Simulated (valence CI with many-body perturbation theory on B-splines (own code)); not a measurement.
# Level structure of Cm⁵⁴⁺

Level of theory: configuration interaction combined with many-body perturbation theory (CI+MBPT): six valence electrons over a frozen Dirac-Fock core [Kr], a basis of 7 s, 7 p, 8 d, 6 f, 4 g, 1 h functions for each j, with the one-electron correlation potential Σ1 (screened to all orders), the two-electron term Σ2, the three-electron term Σ3, Breit, model QED; selected single and double excitations, second order for the rest, scaled by the run's own slope (own B-spline code, finite nucleus).

The last digits are not significant, and no measured levels were compared; by estimate large intervals hold to a few tenths of a per cent, small ones and those within an open d or f shell to about a per cent. Among the levels kept, up to 670 cm⁻¹ of a level comes from second order outside the variational space, and about a tenth of that is noise between levels of different J, which matters for small intervals. The list stops below the first excitations out of the core. Only levels of the ground parity were solved; by the run's estimate the other parity begins above the list, which can be wrong where configurations are misplaced.

Levels 1 to 29 of 29, with energies above the lowest level, (4d3/2^4 4d5/2^2) J=4. "Leading %" is the weight of the configuration and term that name the level; weights of strongly mixed levels are sums over their largest components and can fall short, so below about 35 % the name and the second component can differ from the true leading terms, or belong to a minority configuration. In the jj column 3d3/2^4 stands for four electrons in 3d with j = 3/2. Lifetimes count E1, E2, E3, M1 and M2 decay at the calculated energies, and are blank where another channel may lead or the interval is too uncertain; long ones can be off by a factor of two.

| No. | Configuration | Term | J | E (cm⁻¹) | Leading % | Lifetime | g | Leading jj |
| --- | --- | --- | --- | --- | --- | --- | --- | --- |
| 1 | 4d⁶ | ³F | 4 | 0 | 42 |  | 1.218 | 4d3/2^4 4d5/2^2 (99 %) |
| 2 | 4d⁶ | ³P | 2 | 34472 | 36 | 104 s | 1.233 | 4d3/2^4 4d5/2^2 (99 %) |
| 3 | 4d⁶ | ³P | 0 | 122940 | 58 | 244 ms |  | 4d3/2^4 4d5/2^2 (97 %) |
| 4 | 4d⁶ | ⁵D | 3 | 534880 | 55 | 262 ns | 1.317 | 4d3/2^3 4d5/2^3 (99 %) |
| 5 | 4d⁶ | ⁵D | 4 | 538500 | 46 | 299 ns | 1.188 | 4d3/2^3 4d5/2^3 (99 %) |
| 6 | 4d⁶ | ⁵D | 1 | 557000 | 41 | 226 ns | 1.222 | 4d3/2^3 4d5/2^3 (99 %) |
| 7 | 4d⁶ | ³G | 5 | 576680 | 62 | 1.35 μs | 1.129 | 4d3/2^3 4d5/2^3 (99 %) |
| 8 | 4d⁶ | ³H | 6 | 579680 | 63 | 2.45 ms | 1.098 | 4d3/2^3 4d5/2^3 (99 %) |
| 9 | 4d⁶ | ³F | 2 | 606310 | 46 | 468 ns | 1.004 | 4d3/2^3 4d5/2^3 (99 %) |
| 10 | 4d⁶ | ³D | 3 | 614450 | 34 | 785 ns | 1.068 | 4d3/2^3 4d5/2^3 (99 %) |
| 11 | 4d⁶ | ³P | 0 | 647990 | 56 |  |  | 4d3/2^3 4d5/2^3 (97 %) |
| 12 | 4d⁶ | ³P | 1 | 675030 | 73 | 609 ns | 1.277 | 4d3/2^3 4d5/2^3 (99 %) |
| 13 | 4d⁶ | ¹G | 4 | 678790 | 49 | 17.3 μs | 1.052 | 4d3/2^3 4d5/2^3 (98 %) |
| 14 | 4d⁶ | ¹D | 2 | 682480 | 28 | 3.51 μs | 1.120 | 4d3/2^3 4d5/2^3 (97 %) |
| 15 | 4d⁶ | ³F | 3 | 683220 | 58 | 1.23 μs | 1.057 | 4d3/2^3 4d5/2^3 (99 %) |
| 16 | 4d⁶ | ⁵D | 2 | 1094900 | 66 | 129 ns | 1.422 | 4d3/2^2 4d5/2^4 (99 %) |
| 17 | 4d⁶ | ⁵D | 0 | 1106500 | 66 | 115 ns |  | 4d3/2^2 4d5/2^4 (99 %) |
| 18 | 4d⁶ | ³H | 4 | 1123300 | 42 | 167 ns | 1.107 | 4d3/2^2 4d5/2^4 (99 %) |
| 19 | 4d⁶ | ⁵D | 3 | 1133000 | 36 | 174 ns | 1.202 | 4d3/2^2 4d5/2^4 (98 %) |
| 20 | 4d⁶ | ³H | 5 | 1144800 | 62 | 279 ns | 1.088 | 4d3/2^2 4d5/2^4 (99 %) |
| 21 | 4d⁶ | ¹I | 6 | 1162000 | 63 | 488 ns | 1.053 | 4d3/2^2 4d5/2^4 (99 %) |
| 22 | 4d⁶ | ³F | 3 | 1173100 | 43 | 251 ns | 0.991 | 4d3/2^2 4d5/2^4 (99 %) |
| 23 | 4d⁶ | ³D | 1 | 1175400 | 51 | 205 ns | 0.978 | 4d3/2^2 4d5/2^4 (98 %) |
| 24 | 4d⁶ | ¹G | 4 | 1191100 | 47 | 348 ns | 1.040 | 4d3/2^2 4d5/2^4 (99 %) |
| 25 | 4d⁶ | ³F | 2 | 1195200 | 35 | 306 ns | 1.050 | 4d3/2^2 4d5/2^4 (98 %) |
| 26 | 4d⁶ | ³F | 2 | 1248400 | 63 | 195 ns | 0.908 | 4d3/2^2 4d5/2^4 (99 %) |
| 27 | 4d⁶ | ³F | 4 | 1270100 | 61 | 322 ns | 1.156 | 4d3/2^2 4d5/2^4 (99 %) |
| 28 | 4d⁶ | ¹D | 2 | 1340900 | 72 | 374 ns | 1.033 | 4d3/2^2 4d5/2^4 (98 %) |
| 29 | 4d⁶ | ¹S | 0 | 1421600 | 77 | 285 ns |  | 4d3/2^2 4d5/2^4 (98 %) |

The ionisation energy to 4d⁵ ²D5/2 of the next ion comes out as 3286 eV (NIST: 3284 ± 5 eV (theoretical)). All 29 levels together are meant to be complete up to 1597900 cm⁻¹.

Run time: the run behind this took 20 min (wall time) on one thread of Intel Xeon at 2.3 GHz. The host was shared with other jobs.
